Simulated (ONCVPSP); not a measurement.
Building the ONCV potential for Pu (LDA (Perdew-Zunger), scalar-relativistic).

The input file (ONCVPSP 4.0.1):

```
# ATOM AND REFERENCE CONFIGURATION
# atsym  z   nc   nv     iexc    psfile
  Pu 94.00   12    5        3      upf
#
#   n    l    f
    1    0    2.00
    2    0    2.00
    2    1    6.00
    3    0    2.00
    3    1    6.00
    3    2   10.00
    4    0    2.00
    4    1    6.00
    4    2   10.00
    4    3   14.00
    5    0    2.00
    5    1    6.00
    5    2   10.00
    5    3    6.00
    6    0    2.00
    6    1    6.00
    7    0    2.00
#
# PSEUDOPOTENTIAL AND OPTIMIZATION
# lmax
    3
#
#   l,   rc,      ep,       ncon, nbas, qcut
    0    2.25    0.00    4    8    5.30
    1    1.90    0.00    5    9    5.10
    2    1.25    0.00    3    8   15.30
    3    1.65    0.00    4    9    9.60
#
# LOCAL POTENTIAL
# lloc, lpopt,  rc(5),   dvloc0
    4    5    1.20    2.00
#
# VANDERBILT-KLEINMAN-BYLANDER PROJECTORs
# l, nproj, debl
    0    2    2.90
    1    2    0.70
    2    2    3.60
    3    3    3.30
#
# MODEL CORE CHARGE
# icmod, fcfact, rcfact
    3    2.00    1.05
#
# LOG DERIVATIVE ANALYSIS
# epsh1, epsh2, depsh
   -5.00    5.00    0.04
#
# OUTPUT GRID
# rlmax, drl
    6.00    0.01
#
# TEST CONFIGURATIONS
# ncnf
    4
# nvcnf
#   n    l    f
    5
    5    2   10.00
    5    3    6.00
    6    0    2.00
    6    1    6.00
    7    0    1.00
#
    5
    5    2   10.00
    5    3    6.00
    6    0    2.00
    6    1    6.00
    7    0    0.00
#
    5
    5    2   10.00
    5    3    5.00
    6    0    2.00
    6    1    6.00
    7    0    0.00
#
    6
    5    2   10.00
    5    3    5.00
    6    0    2.00
    6    1    6.00
    7    0    2.00
    6    2    1.00
#
```

Command:

```bash
oncvpsp.x < Pu.dat > Pu.out
```

Output (shortened: citation, most of the input echo, consistency checks and plot data are left out):

```
ONCVPSP  (Optimized Norm-Conservinng Vanderbilt PSeudopotential)
scalar-relativistic version 4.0.1

#   n    l    f        energy (Ha)
    1    0    2.00    -4.4951845E+03
    2    0    2.00    -8.4742554E+02
    2    1    6.00    -6.9823717E+02
    3    0    2.00    -2.1538628E+02
    3    1    6.00    -1.7422644E+02
    3    2   10.00    -1.3981381E+02
    4    0    2.00    -5.5498298E+01
    4    1    6.00    -4.2073163E+01
    4    2   10.00    -2.9018215E+01
    4    3   14.00    -1.5318442E+01
    5    0    2.00    -1.2403607E+01
    5    1    6.00    -8.1944309E+00
    5    2   10.00    -3.8957308E+00
    5    3    6.00    -7.8078953E-02
    6    0    2.00    -1.8099590E+00
    6    1    6.00    -8.2820058E-01
    7    0    2.00    -1.4856593E-01

Reference configufation results
  iterations    30
  all-electron total energy (Ha)   -2.95564619D+04

Begin loop to  construct optimized pseudo wave functions
and semi-local pseudopoentials for all angular momenta

Calculating optimized projector #   1

 for l=   0

    Fraction of norm inside rc  0.952313
    Optimizing pswf for qcut=   5.29 a_B^-1,  ecut=  14.02 Ha
    Residual kinetic energy error=  8.01D-06 Ha

    Energy error per electron        Cutoff
         Ha          eV             Ha
         0.01000     0.27211        7.74
         0.00100     0.02721       10.30
         0.00010     0.00272       12.11
         0.00001     0.00027       14.55

Calculating optimized projector #   2

 for l=   0

    Fraction of norm inside rc  0.063850
    Optimizing pswf for qcut=   5.29 a_B^-1,  ecut=  14.02 Ha
    Residual kinetic energy error=  7.88D-06 Ha

    Energy error per electron        Cutoff
         Ha          eV             Ha
         0.01000     0.27211        5.86
         0.00100     0.02721        9.46
         0.00010     0.00272       11.80
         0.00001     0.00027       14.25

WARNING wellstate: negative energy specified for n= 7 l=  1
WARNING scattering state with energy  0.25000000
WARNING will be used for the first projector

   Wellstate for l =  1  n =  7
     eigenvalue =   0.2500
     asymptotic potential =   0.7500
     half-point radius =  4.6876

Calculating optimized projector #   1

 for l=   1

    Fraction of norm inside rc  0.630054
    Optimizing pswf for qcut=   5.10 a_B^-1,  ecut=  12.99 Ha
    Residual kinetic energy error=  1.87D-03 Ha

    Energy error per electron        Cutoff
         Ha          eV             Ha
         0.01000     0.27211        9.95
         0.00100     0.02721       18.46
         0.00010     0.00272       62.83
         0.00001     0.00027       73.68

Calculating optimized projector #   2

 for l=   1

    Fraction of norm inside rc  0.105365
    Optimizing pswf for qcut=   5.10 a_B^-1,  ecut=  12.99 Ha
    Residual kinetic energy error=  7.85D-04 Ha

    Energy error per electron        Cutoff
         Ha          eV             Ha
         0.01000     0.27211        8.18
         0.00100     0.02721       12.53
         0.00010     0.00272       26.00
         0.00001     0.00027       80.95

WARNING wellstate: negative energy specified for n= 6 l=  2
WARNING scattering state with energy  0.25000000
WARNING will be used for the first projector

   Wellstate for l =  2  n =  6
     eigenvalue =   0.2500
     asymptotic potential =   0.7500
     half-point radius =  2.6557

Calculating optimized projector #   1

 for l=   2

    Fraction of norm inside rc  0.911843
    Optimizing pswf for qcut=  15.29 a_B^-1,  ecut= 116.94 Ha
    Residual kinetic energy error=  7.65D-09 Ha

    Energy error per electron        Cutoff
         Ha          eV             Ha
         0.01000     0.27211       38.09
         0.00100     0.02721       45.97
         0.00010     0.00272       76.17
         0.00001     0.00027       89.92

Calculating optimized projector #   2

 for l=   2

    Fraction of norm inside rc  0.066172
    Optimizing pswf for qcut=  15.29 a_B^-1,  ecut= 116.94 Ha
    Residual kinetic energy error=  1.51D-09 Ha

    Energy error per electron        Cutoff
         Ha          eV             Ha
         0.01000     0.27211       33.63
         0.00100     0.02721       42.05
         0.00010     0.00272       56.25
         0.00001     0.00027       82.69

   Wellstate for l =  3  n =  7
     eigenvalue =   3.2219
     asymptotic potential =   3.7219
     half-point radius =  3.1413

   Wellstate for l =  3  n =  8
     eigenvalue =   6.5219
     asymptotic potential =   7.0219
     half-point radius =  2.9464

Calculating optimized projector #   1

 for l=   3

    Fraction of norm inside rc  0.713194
    Optimizing pswf for qcut=   9.61 a_B^-1,  ecut=  46.18 Ha
    Residual kinetic energy error=  2.23D-05 Ha

    Energy error per electron        Cutoff
         Ha          eV             Ha
         0.01000     0.27211       33.15
         0.00100     0.02721       38.71
         0.00010     0.00272       43.15
         0.00001     0.00027       70.57

Calculating optimized projector #   2

 for l=   3

    Fraction of norm inside rc  0.127796
    Optimizing pswf for qcut=   9.61 a_B^-1,  ecut=  46.18 Ha
    Residual kinetic energy error=  1.42D-04 Ha

    Energy error per electron        Cutoff
         Ha          eV             Ha
         0.01000     0.27211       35.27
         0.00100     0.02721       41.59
         0.00010     0.00272       48.73
         0.00001     0.00027      138.99

Calculating optimized projector #   3

 for l=   3

    Fraction of norm inside rc  0.137304
    Optimizing pswf for qcut=   9.61 a_B^-1,  ecut=  46.18 Ha
    Residual kinetic energy error=  9.86D-04 Ha

    Energy error per electron        Cutoff
         Ha          eV             Ha
         0.01000     0.27211       39.81
         0.00100     0.02721       46.21
         0.00010     0.00272       67.17
         0.00001     0.00027      127.97

Construct Vanderbilt / Kleinmman-Bylander projectors

B matrix Hermiticity error, ll=   0
   1   2    1.6354E-04

  Orthonormal projector coefficients  1.2086E+01  1.2932E+00

B matrix Hermiticity error, ll=   1
   1   2    1.1909E-04

  Orthonormal projector coefficients  1.0282E+01  1.7256E+00

B matrix Hermiticity error, ll=   2
   1   2    1.1743E-03

  Orthonormal projector coefficients -3.0718E+00 -1.6803E+00

B matrix Hermiticity error, ll=   3
   1   2   -5.5925E-04
   1   3    8.1286E-04
   2   3    4.1328E-04

  Orthonormal projector coefficients -6.3442E+00 -3.2665E+00 -1.1221E+00

Model core correction analysis
  based on d2Exc/dn_idn_j

d2excae - all-electron derivatives

   -2.351027D-02   -1.322237D-02   -8.850878D-03   -4.629800D-03
   -6.605472D-04
   -1.322241D-02   -1.347934D-02   -1.425637D-02   -1.160118D-02
   -2.997891D-03
   -8.850824D-03   -1.425623D-02   -1.970795D-02   -1.606149D-02
   -1.551087D-03
   -4.629840D-03   -1.160147D-02   -1.606222D-02   -1.767027D-02
   -3.717759D-03
   -6.605512D-04   -2.997197D-03   -1.551049D-03   -3.717312D-03
   -2.193698D-02

d2excps - pseudofunction derivatives with no core correction

   -3.840615D-02   -1.743415D-02   -1.543616D-02   -6.033534D-03
   -1.213169D-03
   -1.743439D-02   -1.664435D-02   -1.659304D-02   -1.328493D-02
   -3.153941D-03
   -1.543637D-02   -1.659270D-02   -1.852184D-02   -1.572588D-02
   -1.540573D-03
   -6.033599D-03   -1.328430D-02   -1.572557D-02   -1.825951D-02
   -3.705398D-03
   -1.213193D-03   -3.153249D-03   -1.540532D-03   -3.704950D-03
   -2.193917D-02

rms 2nd derivative error    3.884774E-03

rmatch, rhocmatch    0.7107   39.1107

Teter function model core charge with specified parameters

d2excps - pseudofunction derivatives with core correction

   -3.506806D-02   -1.688878D-02   -1.458645D-02   -5.945393D-03
   -1.132949D-03
   -1.688897D-02   -1.651671D-02   -1.646359D-02   -1.326409D-02
   -3.141673D-03
   -1.458660D-02   -1.646326D-02   -1.819621D-02   -1.570203D-02
   -1.510812D-03
   -5.945450D-03   -1.326346D-02   -1.570172D-02   -1.825571D-02
   -3.703181D-03
   -1.132966D-03   -3.140981D-03   -1.510769D-03   -3.702733D-03
   -2.193644D-02

rms 2nd derivative error    3.209989E-03

Pseudoatom total energy -263.469320

Diagnostic tests using Vanderbilt-Kleinman-Bylander pseudopotentials
  1 or more projectors used as specified by nproj input data

   l    rcore       rmatch      e in        delta e   norm test  slope test

   0   2.2545942   2.3230486  -1.8099590   0.0000017   1.0001742   1.0001678
   0   2.2545942   2.3230486  -0.1485659   0.0000016   1.0000276   1.0000224

   1   1.9068869   1.9647841  -0.8282006  -0.0000062   1.0000922   1.0001059
   1   1.9068869   1.9647841   0.2500000  -0.0000043   1.0003277   1.0003277

   2   1.2544873   1.2925763  -3.8957308  -0.0002449   1.0005750   1.0005609
   2   1.2544873   1.2925763   0.2500000  -0.0001259   1.0004411   1.0004411

   3   1.6518606   1.7020147  -0.0780790   0.0000009   1.0001733   1.0001563
   3   1.6518606   1.7020147   3.2219210   0.0001118   1.0004214   1.0004214
   3   1.6518606   1.7020147   6.5219210   0.0000784   1.0006200   1.0006200

 Testing for bound ghosts
   n   l    E NL Schr. Eq   E Basis Diag.   E Cutoff

       0                       -4.621438     52.08  WARNING - GHOST(-)
   1   0       -1.809957       -1.809954     52.08
   2   0       -0.148564       -0.123508     52.08

   2   1       -0.828207       -0.828009    108.60

   3   2       -3.895976       -3.895968    220.22

   4   3       -0.078078       -0.074635    223.86

 Testing for highly-localized positive-energy ghosts
       l    <radius>/rc     E Basis Diag.   E Cutoff

       1        0.272706        1.433138    108.60  WARNING - GHOST(+)

Test configuration 0

   n   l     f        eae           eps        diff
   1   0  2.0000-4495.18448654
   2   0  2.0000 -847.42553794
   2   1  6.0000 -698.23717452
   3   0  2.0000 -215.38627716
   3   1  6.0000 -174.22644262
   3   2 10.0000 -139.81381193
   4   0  2.0000  -55.49829768
   4   1  6.0000  -42.07316342
   4   2 10.0000  -29.01821491
   4   3 14.0000  -15.31844205
   5   0  2.0000  -12.40360734
   5   1  6.0000   -8.19443087
   5   2 10.0000   -3.89573078   -3.89597567   -2.45D-04
   5   3  6.0000   -0.07807895   -0.07807807    8.79D-07
   6   0  2.0000   -1.80995899   -1.80995733    1.65D-06
   6   1  6.0000   -0.82820058   -0.82820678   -6.20D-06
   7   0  2.0000   -0.14856593   -0.14856433    1.60D-06

    Total energies and differences
      AE_ref= -2.95564619D+04  AE_tst= -2.95564619D+04  dif=  0.00D+00
      PS_ref= -2.63469320D+02  PS_tst= -2.63469320D+02  dif= -1.71D-13
      PSP excitation error=  1.71D-13

Test configuration 1

   n   l     f        eae           eps        diff
   1   0  2.0000-4495.41311581
   2   0  2.0000 -847.65307031
   2   1  6.0000 -698.46475050
   3   0  2.0000 -215.61279091
   3   1  6.0000 -174.45295530
   3   2 10.0000 -140.04036535
   4   0  2.0000  -55.72498565
   4   1  6.0000  -42.29988087
   4   2 10.0000  -29.24492719
   4   3 14.0000  -15.54504270
   5   0  2.0000  -12.63041347
   5   1  6.0000   -8.42147276
   5   2 10.0000   -4.12331553   -4.12446012   -1.14D-03
   5   3  6.0000   -0.30639497   -0.30662083   -2.26D-04
   6   0  2.0000   -2.04071602   -2.04049101    2.25D-04
   6   1  6.0000   -1.05893149   -1.05883312    9.84D-05
   7   0  1.0000   -0.33903992   -0.33900423    3.57D-05

    Total energies and differences
      AE_ref= -2.95564619D+04  AE_tst= -2.95562202D+04  dif=  2.42D-01
      PS_ref= -2.63469320D+02  PS_tst= -2.63227445D+02  dif=  2.42D-01
      PSP excitation error= -1.58D-04

Test configuration 2

   n   l     f        eae           eps        diff
   1   0  2.0000-4495.67662841
   2   0  2.0000 -847.91500984
   2   1  6.0000 -698.72674076
   3   0  2.0000 -215.87332737
   3   1  6.0000 -174.71348737
   3   2 10.0000 -140.30095384
   4   0  2.0000  -55.98572092
   4   1  6.0000  -42.56064724
   4   2 10.0000  -29.50568083
   4   3 14.0000  -15.80564531
   5   0  2.0000  -12.89116191
   5   1  6.0000   -8.68248204
   5   2 10.0000   -4.38493771   -4.38767396   -2.74D-03
   5   3  6.0000   -0.56774526   -0.56837930   -6.34D-04
   6   0  2.0000   -2.30558793   -2.30522028    3.68D-04
   6   1  6.0000   -1.32213470   -1.32189435    2.40D-04

    Total energies and differences
      AE_ref= -2.95564619D+04  AE_tst= -2.95557798D+04  dif=  6.82D-01
      PS_ref= -2.63469320D+02  PS_tst= -2.62786838D+02  dif=  6.82D-01
      PSP excitation error= -4.12D-04

Test configuration 3

psatom: WARNING lschvkbb convergence error n,l,iter=   4   3   3
ea(ii),et,emin,emax -7.807807E-02 -8.588588E-02 -8.588588E-02 -8.588588E-02
run_config: WARNING for fully non-local PS atom, stg. 1
 WARNING no output for configuration 4

Test configuration 4

   n   l     f        eae           eps        diff
   1   0  2.0000-4495.33530079
   2   0  2.0000 -847.58367271
   2   1  6.0000 -698.39477747
   3   0  2.0000 -215.55428900
   3   1  6.0000 -174.39444897
   3   2 10.0000 -139.98124409
   4   0  2.0000  -55.66491223
   4   1  6.0000  -42.23944915
   4   2 10.0000  -29.18445882
   4   3 14.0000  -15.48573818
   5   0  2.0000  -12.56784830
   5   1  6.0000   -8.35577641
   5   2 10.0000   -4.05016621   -4.04770345    2.46D-03
   5   3  5.0000   -0.19420920   -0.19231652    1.89D-03
   6   0  2.0000   -1.91937839   -1.92304314   -3.66D-03
   6   1  6.0000   -0.91225265   -0.91192625    3.26D-04
   7   0  2.0000   -0.16737818   -0.16754982   -1.72D-04
   6   2  1.0000   -0.08634749   -0.08637416   -2.67D-05

    Total energies and differences
      AE_ref= -2.95564619D+04  AE_tst= -2.95563958D+04  dif=  6.61D-02
      PS_ref= -2.63469320D+02  PS_tst= -2.63405712D+02  dif=  6.36D-02
      PSP excitation error=  2.46D-03
```

Note: ghosts flagged at negative energy: s at -125.8 eV; GHOST(+) flagged for p at 39.0 eV. A true bound ghost makes a file unfit for plane-wave use.

The run took about 7.6 s on one core of a shared server CPU.
